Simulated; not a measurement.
`[F][GeH2][C](F)(F)F` + `N=C[SiH3]` → `[F][GeH2]/[N]=C/[SiH3]` + trifluoromethane  (ligand exchange at a Ge–C bond)

Computed with an electronic-structure code on PBE0-D4/def2-TZVP structures; ΔE is electronic, products minus reactants. CCSD(T)/CBS adds triple-zeta CCSD(T) − MP2 to the extrapolated MP2 energy (def2 sets, frozen cores). This one scheme is used for every species. DFT in def2-TZVPP. B3LYP here is the variant with VWN-RPA as its local correlation; programs differ in this. For Ge outer-core shells are correlated without core-valence functions, which leaves a few kJ/mol of doubt a bond. Scalar relativity is left out up to krypton. One conformer a species, not always the lowest.

`[F][GeH2][C](F)(F)F`:

```xyz
8

F    -2.091   -0.591   -0.166
Ge   -0.751    0.149    0.646
C     0.811   -0.106   -0.589
F     1.076   -1.398   -0.812
F     1.916    0.442   -0.048
F     0.619    0.477   -1.777
H    -0.517   -0.614    1.950
H    -1.062    1.639    0.795
```

`N=C[SiH3]`:

```xyz
8

N    -1.166    1.230    0.246
C    -0.705    0.051    0.350
Si    0.978   -0.365   -0.399
H    -2.082    1.316    0.694
H    -1.259   -0.748    0.867
H     0.807   -1.459   -1.393
H     1.875   -0.864    0.677
H     1.552    0.839   -1.042
```

`[F][GeH2]/[N]=C/[SiH3]`:

Cartesian coordinates in Å:
```
F 0.612 -2.552 -1.203
Ge -0.796 -1.549 -1.466
N -0.645 -0.031 -0.426
C 0.362 0.153 0.324
Si 0.483 1.725 1.378
H -0.791 -1.163 -2.948
H -2.010 -2.367 -1.016
H 1.187 -0.578 0.389
H 0.590 1.336 2.810
H -0.714 2.567 1.151
H 1.723 2.459 1.006
```

`FC(F)F`:

Z-matrix (Å, degrees):
```
C
F 1 1.331
F 1 1.331 2 108.5
F 1 1.331 2 108.5 3 -117.7
H 1 1.093 2 110.4 3 121.1
```

| level | ΔE (kJ/mol) | difference from CCSD(T)/CBS |
| --- | --- | --- |
| PBE-D4 | -54.8 | 9.5 |
| PBE0-D4 | -60.5 | 3.8 |
| B3LYP-D4 | -61.2 | 3.1 |
| ωB97X-V | -58.4 | 5.9 |
| ωB97M-V | -57.2 | 7.1 |
| PBE0 | -59.3 | 5.0 |
| B3LYP | -59.4 | 4.9 |
| SCS-MP2/def2-TZVPP | -70.4 | -6.1 |
| CCSD/def2-TZVPP | -65.6 | -1.3 |
| CCSD(T)/def2-TZVPP | -65.3 | -1.0 |
| HF/def2-QZVPP | -75.3 | -11.0 |
| MP2/def2-QZVPP | -71.4 | -7.1 |
| SCS-MP2/def2-QZVPP | -69.7 | -5.4 |
| HF/CBS(def2) | -75.3 | -11.0 |
| MP2/CBS(def2) | -70.9 | -6.6 |
| CCSD/CBS(def2) | -64.5 | -0.2 |
| CCSD(T)/CBS | -64.3 | 0 |

Largest T1 diagnostic among the species: 0.013.

In def2-TZVPP, CCSD(T) changes the Hartree–Fock value by +9.9 kJ/mol (the triples alone add +0.3 kJ/mol) and MP2 changes it by +3.2 kJ/mol. From PBE to PBE0 (25 % exact exchange), in def2-TZVPP and without D4, ΔE moves by −5.7 kJ/mol.

CCSD(T)/CBS has its own doubt, a few kJ/mol and more with outer-core shells, so smaller differences from it don't rank the levels.

Wall-clock times of runs on species here (5 to 11 atoms): PBE-D4/def2-TZVPP single point (4 runs), 0.65 to 3.5 s each on 2 to 4 threads; B3LYP-D4/def2-TZVPP single point (4 runs), 0.85 to 7.5 s each on 2 to 4 threads; wB97X-V/def2-TZVPP single point (4 runs), 1.8 to 12 s each on 2 to 4 threads; MP2/def2-QZVPP single point (3 runs), 11 to 34 s each on 2 to 4 threads; CCSD(T)/def2-QZVPP single point, 44 s on 4 threads; CCSD(T)/def2-TZVPP single point (4 runs), 4.3 s to 6.5 min each on 2 to 4 threads. They ran on Arm Neoverse V1 or Arm Neoverse V2. The hosts were shared, and the program was a development build.
